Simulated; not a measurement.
A set of 12 reactions (group exchange), with CCSD(T)/CBS values in kJ/mol:

```json
{"reaction": "`OB[SiH2][AlH2]` + `C=C(C)I` → `OB[SiH3]` + `C=C(I)[CH2][AlH2]`", "ΔE": "-2.4"}
{"reaction": "`N[SiH2]F` + CH₃NH₂ → `NC[SiH2]N` + H–F", "ΔE": "162.5"}
{"reaction": "`O[Si](O)(F)O[SiH3]` + `F[SiH3]` → `O[Si](O)(F)[SiH2]F` + `O[SiH3]`", "ΔE": "157.9"}
{"reaction": "`CCC(C)Cl` + `[F][GeH3]` → `C[CH](Cl)[GeH2][F]` + `CC`", "ΔE": "-17.2"}
{"reaction": "`[NH2][GaH][OH]` + `C#CC=S` → `[OH][GaH][CH]=S` + `C#CN`", "ΔE": "102.7"}
{"reaction": "`[GeH3][SeH]` + `C/C(O)=C/CCl` → `C/C(O)=C\\[SeH]` + `Cl[CH2][GeH3]`", "ΔE": "92.9"}
{"reaction": "`CO[SiH](O)Br` + `C#CNC` → `CN[SiH](O)Br` + `C#COC`", "ΔE": "82.7"}
{"reaction": "`CB(F)[SiH2]F` + `C=[CH][AlH2]` → `CB(F)[SiH2][AlH2]` + `C=CF`", "ΔE": "192.2"}
{"reaction": "`O=C=N[SiH3]` + `C=CF` → `C=C(F)[SiH3]` + `N=C=O`", "ΔE": "91.9"}
{"reaction": "`C[SiH2]C(=O)O` + `C=C[SiH2][SiH2]F` → `C[SiH2][SiH2][SiH2]F` + `C=CC(=O)O`", "ΔE": "-15.7"}
{"reaction": "`C[SiH]1SB1N` + `CCCCO` → `NB1[SiH2]S1` + `CCCCOC`", "ΔE": "84.3"}
{"reaction": "`[SeH]C1C[SiH2]1` + `[NH2][AlH2]` → `[NH2][AlH][SeH]` + `C1C[SiH2]1`", "ΔE": "-163.8"}
```

Calculated with an electronic-structure code (gas phase, PBE0-D4/def2-TZVP geometries, no zero-point term in ΔE). CBS: MP2 limit from def2 TZ/QZ plus the TZ coupled-cluster correction, frozen cores. This one scheme is used for every species. Double bonds are as drawn, so ΔE can hold a change between cis and trans. Functionals use def2-TZVPP. B3LYP here is the variant with VWN-RPA as its local correlation; programs differ in this. def2 core potentials past Kr. For Br, Ga, Ge, I, Se outer-core shells are correlated without core-valence functions, which leaves a few kJ/mol of doubt a bond. Scalar relativity is left out up to krypton. Each species was taken in one conformer, which may not be the lowest. Close contacts that the SMILES don't draw, and that count in the energies: Al···I 2.94 Å in `C=C(I)[CH2][AlH2]`.

Task: Give the mean, mean absolute and largest difference (level minus CCSD(T)/CBS, kJ/mol) for: PBE-D4, PBE0-D4, B3LYP-D4, ωB97X-V, ωB97M-V, PBE, PBE0, B3LYP, HF/def2-TZVPP, MP2/def2-TZVPP, CCSD/def2-TZVPP, MP2/def2-QZVPP, MP2/CBS(def2), CCSD/CBS(def2). (Estimate.)

Result: the program gave:
```tsv
level	mean	mean absolute	largest
PBE-D4	-9.2	11.3	-40.5
PBE0-D4	-6.0	8.6	-29.6
B3LYP-D4	-0.8	4.1	-10.1
ωB97X-V	-2.2	5.0	-11.9
ωB97M-V	-1.0	3.0	-10.8
PBE	-8.3	10.7	-40.1
PBE0	-5.2	8.4	-29.0
B3LYP	0.7	6.2	15.3
HF/def2-TZVPP	9.3	15.4	29.9
MP2/def2-TZVPP	2.6	4.3	11.1
CCSD/def2-TZVPP	1.2	3.3	6.9
MP2/def2-QZVPP	3.2	5.1	15.2
MP2/CBS(def2)	3.0	5.2	16.6
CCSD/CBS(def2)	1.5	2.6	4.3
```

The largest T1 diagnostic in the set is 0.018, for `N=C=O` (customary mark 0.02).

CCSD(T)/CBS is a level of theory with its own doubt, and the functionals carry their triple-zeta basis error, so these figures describe this set and don't rank the functionals.

Wall times of runs on species here (2 to 18 atoms): PBE-D4/def2-TZVPP single point (47 runs), 0.2 to 15 s each on 2 to 4 threads, plus one NVIDIA H100 GPU for 3 of the runs; B3LYP-D4/def2-TZVPP single point (47 runs), 0.25 to 17 s each on 2 to 4 threads, plus one NVIDIA H100 GPU for 3 of the runs; wB97X-V/def2-TZVPP single point (47 runs), 0.4 to 14 s each on 2 to 4 threads, plus one NVIDIA H100 GPU for 3 of the runs; MP2/def2-QZVPP single point (40 runs), 4.3 to 43 s each on 2 to 4 threads, plus one NVIDIA H100 GPU for 6 of the runs; CCSD(T)/def2-TZVPP single point (47 runs), 0.25 s to 16 min each on 2 to 4 threads, plus one NVIDIA H100 GPU for 6 of the runs; CCSD(T)/def2-QZVPP single point (7 runs), 0.75 s to 4.8 min each on 2 threads, plus one NVIDIA H100 GPU for one of the runs. They ran on various AMD EPYC, Arm Neoverse and Intel Xeon processors (where recorded). Some hosts and some GPUs were shared with other jobs. The program was a development build.
